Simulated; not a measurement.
Calculated with an electronic-structure code (gas phase, PBE0-D4/def2-TZVP geometries, no zero-point term in ΔE). CBS: MP2 limit from def2 TZ/QZ plus the TZ coupled-cluster correction, frozen cores. DFT in def2-TZVPP. HSE06 is defined as in plane-wave codes. For As, Ga outer-core shells are correlated without core-valence functions, which leaves a few kJ/mol of doubt a bond. Scalar relativity is left out up to krypton. Each species was taken in one conformer, which may not be the lowest.

Reaction (ligand exchange at a Ga–C bond): `C=[C]([GaH2])[GaH][F]` + arsine → `[GaH2][AsH2]` + `C=[CH][GaH][F]`

`C=[C]([GaH2])[GaH][F]`:

Z-matrix (Å, degrees):
```
C
C 1 1.343
H 1 1.092 2 122.2
H 1 1.091 2 122.8 3 -180.0
Ga 2 1.958 1 117.6 3 -0.0
Ga 2 1.944 1 115.9 3 180.0
H 5 1.570 2 121.2 1 -180.0
H 5 1.572 2 116.9 1 -0.0
F 6 1.770 2 112.1 1 -0.0
H 6 1.556 2 134.3 1 180.0
```

`[AsH3]`:

Z-matrix (Å, degrees):
```
As
H 1 1.522
H 1 1.522 2 92.0
H 1 1.522 2 92.0 3 -92.1
```

`[GaH2][AsH2]`:

Z-matrix (Å, degrees):
```
Ga
As 1 2.413
H 1 1.570 2 119.4
H 1 1.570 2 119.3 3 -175.2
H 2 1.521 1 92.8 3 -139.3
H 2 1.521 1 92.9 3 -45.4
```

`C=[CH][GaH][F]`:

Z-matrix (Å, degrees):
```
C
C 1 1.332
H 1 1.088 2 122.2
H 1 1.088 2 122.3 3 180.0
Ga 2 1.936 1 120.9 3 0.0
H 2 1.087 1 118.8 3 180.0
F 5 1.763 2 115.4 1 179.6
H 5 1.557 2 129.9 1 -0.3
```

(1) Is it downhill or uphill in electronic energy at CCSD(T)/CBS, and by how much? (An estimate is asked.)

(2) What do these levels give: LDA (SPW92), r2SCAN-D4, HSE06-D4, CAM-B3LYP-D4, ωB97M-V, PBE-QIDH, HSE06, CAM-B3LYP, CCSD(T)/def2-SVP, HF/def2-TZVPP, MP2/def2-TZVPP, SCS-MP2/def2-TZVPP? (Best estimate.)

Largest T1 diagnostic among the species: 0.014.

## Answers

(1) The calculation gave: Downhill: ΔE = -0.60 eV.

(2) Computed: LDA (SPW92) -0.64, r2SCAN-D4 -0.66, HSE06-D4 -0.68, CAM-B3LYP-D4 -0.62, ωB97M-V -0.63, PBE-QIDH -0.67, HSE06 -0.72, CAM-B3LYP -0.66, CCSD(T)/def2-SVP -0.54, HF/def2-TZVPP -0.71, MP2/def2-TZVPP -0.59, SCS-MP2/def2-TZVPP -0.59 eV.

The D4 term adds +0.06 eV with B3LYP and +0.03 eV with PBE0; it sums over pairs of atoms, weighted by their polarisabilities, and B3LYP, whose exchange is more repulsive, gets the larger term. At CCSD(T), def2-SVP lies +0.06 eV from the extrapolated value and def2-TZVPP +0.00 eV.

B3LYP here is the variant with VWN-RPA as its local correlation; programs differ in this.

Wall-clock times of runs on species here (4 to 10 atoms): PBE0-D4/def2-TZVPP single point (4 runs), 0.35 to 6.5 s each on 2 to 4 threads; B3LYP-D4/def2-TZVPP single point (4 runs), 0.45 to 10 s each on 2 to 4 threads; r2SCAN-D4/def2-TZVPP single point (4 runs), 0.65 to 8 s each on 2 to 4 threads; B97M-V/def2-TZVPP single point (4 runs), 1 to 16 s each on 2 to 4 threads; CCSD(T)/def2-TZVPP single point (4 runs), 0.95 to 53 s each on 2 to 4 threads, plus one NVIDIA H100 GPU for one of the runs; PBE0-D4/def2-TZVP vibrational analysis (4 runs), 4.7 to 62 s each on 2 to 4 threads, plus one NVIDIA H100 GPU for one of the runs. They ran on AMD EPYC 7B13 or AMD EPYC 7R13 (where recorded). Some hosts and some GPUs were shared, and the program was a development build.
